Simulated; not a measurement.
The gradient vanishes at this geometry of CoH3, reached from a trigonal planar start meant as the trihydride. On the way two hydrogens paired into a side-on H2 ligand, giving HCo(H2).

```xyz
4

Co     0.4094    -0.0136     0.0015
H      1.9593    -0.0624     0.0091
H     -1.1707     0.4568    -0.0020
H     -1.1981    -0.3808    -0.0086
```
Charge 0, spin multiplicity 3.

Minimum or saddle, according to r2SCAN/def2-TZVP, unrestricted as run?

Minimum. Modes (cm⁻¹): 528, 607, 1037, 1556, 1828, 3060. No other multiplicity that converged ends lower. At this point <S²> = 2.02.
